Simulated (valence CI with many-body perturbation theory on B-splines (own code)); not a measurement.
# From CI to CI+MBPT in Ra XL

Computed by relativistic CI+MBPT: three valence electrons over a frozen Dirac-Fock core [Kr] 4d10, radial functions for each j: 8 s, 8 p, 9 d, 9 f, 6 g, 3 h, 2 i, with the one-electron correlation potential Σ1 (screened to all orders), the two-electron term Σ2, the three-electron term Σ3, Breit, model QED; selected single and double excitations, second order for the rest, scaled by the run's own slope (own B-spline code, finite nucleus).

The last digits are not significant, and no measured levels were compared; by estimate large intervals hold to a few tenths of a per cent, small ones and those within an open d or f shell to about a per cent. Core correlation moves these levels by up to 7300 cm⁻¹, and in measured spectra 5 to 20 % of such shifts remained as error; rates that hang on mixing are uncertain with them. Only levels of the ground parity were solved; by the run's estimate the other parity begins above the list, which can be wrong where configurations are misplaced.

Each rung adds one term. CI alone is the Dirac-Coulomb CI over the frozen core; QED comes last and gives the full result, which names the levels. Energies are above (4f5/2^3) J=9/2 on the same rung, in cm⁻¹.

Levels are named by their leading jj configuration (3d3/2^4 stands for four electrons in 3d with j = 3/2), which in mixed levels can hold well under half, so a name can repeat and another be missing. Letters in brackets count levels of one name in rising energy.

```csv
Level,CI alone,Σ1,Σ2,Σ3,Breit,QED,Full
(4f5/2^3) J=3/2,53981,+114,-4029,+518,+1673,+7.1,52264
(4f5/2^2 4f7/2) J=11/2 [a],76643,+932,+1401,+117,-3431,+323,75986
(4f5/2^3) J=5/2,85816,+246,-4354,+248,+1517,+39,83512
(4f5/2^2 4f7/2) J=9/2 [a],107581,+949,+119,-268,-2808,+308,105880
(4f5/2^2 4f7/2) J=13/2,120474,+1170,+682,+127,-5445,+385,117394
(4f5/2^2 4f7/2) J=5/2 [a],125981,+1015,-2219,+148,-1538,+322,123710
(4f5/2^2 4f7/2) J=3/2 [a],126243,+1028,-2054,+1107,-1278,+326,125371
(4f5/2^2 4f7/2) J=7/2 [a],129084,+1033,-977,-290,-2503,+327,126674
(4f5/2^2 4f7/2) J=15/2,149238,+1230,-657,+108,-6639,+388,143668
(4f5/2^2 4f7/2) J=7/2 [b],150583,+1129,-3100,+226,-1688,+350,147500
(4f5/2^2 4f7/2) J=1/2,169931,+1122,-4643,+1169,-1362,+330,166547
(4f5/2^2 4f7/2) J=11/2 [b],172512,+1210,-3413,+778,-4205,+363,167246
(4f5/2^2 4f7/2) J=3/2 [b],171824,+1120,-5175,+771,-1245,+332,167627
(4f5/2^2 4f7/2) J=5/2 [b],172764,+1065,-5154,+664,-792,+308,168855
(4f5/2^2 4f7/2) J=9/2 [b],181756,+1431,-3244,+197,-3887,+437,176689
(4f5/2 4f7/2^2) J=13/2 [a],183527,+1771,+1294,+56,-6578,+592,180662
(4f5/2 4f7/2^2) J=9/2 [a],207772,+1879,-273,-211,-5521,+620,204266
(4f5/2 4f7/2^2) J=15/2,214264,+1965,-67,+264,-8469,+648,208604
(4f5/2 4f7/2^2) J=7/2 [a],211929,+1964,+71,-257,-4936,+645,209416
```

The middle columns are the shifts that each term adds.

Problem. How does the ionisation energy move along the ladder, and which term matters most?

Solution. CI alone 1723.2, + Σ1 1727.1, + Σ2 1734.2, + Σ3 1734.2, + Breit 1733.8, + QED 1733.9 eV. The largest step is Σ2, 7.1 eV. NIST lists 1750 ± 90 eV (theoretical).

The calculation behind this took 2.2 min (wall time) on one thread of Intel Xeon at 2.3 GHz. The host was shared, so the time is rough.
